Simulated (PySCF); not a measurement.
# A survey of ¹⁷O NMR shifts

[PySCF: σ from GIAO-PBE0/pcSseg-1; structure optimised with GFN2-xTB; relativity neglected; no solvent model; equivalent nuclei averaged; one conformer]

Shieldings were converted by a linear fit to measured shifts: ¹⁷O: δ = 266.70 − 0.911σ (rms 10.7 ppm, 155 shifts, 12.2 ppm with the 3 outliers that the fit left out vs liquid water, solution or neat liquid). A few per cent of atoms miss by over 2 rms, more outside the fitted compound classes.

**Question.** Give the ¹⁷O shifts of `O=C1OCC[C@@H]([C@@H]2C[C@@H]2Cl)O1`, `CC[PH](=O)CC`.

**Answer.** 
| compound | environment | δ (ppm) |
| --- | --- | --- |
| [O:1]=[C:2]1[O:3][CH2:4][CH2:5][C@@H:6]([C@@H:7]2[CH2:8][C@@H:9]2[Cl:10])[O:11]1 | O1: ester carbonyl oxygen | 263.6 |
| [O:1]=[C:2]1[O:3][CH2:4][CH2:5][C@@H:6]([C@@H:7]2[CH2:8][C@@H:9]2[Cl:10])[O:11]1 | O11: ester alkoxy oxygen | 115.3 |
| [O:1]=[C:2]1[O:3][CH2:4][CH2:5][C@@H:6]([C@@H:7]2[CH2:8][C@@H:9]2[Cl:10])[O:11]1 | O3: ester alkoxy oxygen | 94.0 |
| CC[PH](=O)CC | P=O oxygen | 42.7 |

**Question.** Match the shifts 563.3, 353.0, 52.0, -4.1 ppm to `C[PH](C)=O`, `CSc1cpc(C)pc1C=O`, `NC(=O)C#CC(F)=C(F)F`, `COCC(=S)N(C)C`.

**Answer.** 563.3: CSc1cpc(C)pc1C=O (aldehyde oxygen); 353.0: NC(=O)C#CC(F)=C(F)F (amide-type carbonyl oxygen); 52.0: C[PH](C)=O (P=O oxygen); -4.1: COCC(=S)N(C)C (ether oxygen).

In solution the two oxygens of a carboxylic acid give one averaged line by proton exchange, and hydrogen bonding shields acid and N–H amide carbonyl oxygens by tens of ppm; neither is in these numbers.

Cost: 6 timed runs behind this (PBE0/pcSseg-1 NMR shielding; inputs of 11 to 20 atoms) took 8.1 to 81 s of wall time each (median 51 s), on one thread of Arm Neoverse N1 or Intel Xeon Platinum 8488C (where recorded). Some hosts were shared with other jobs.
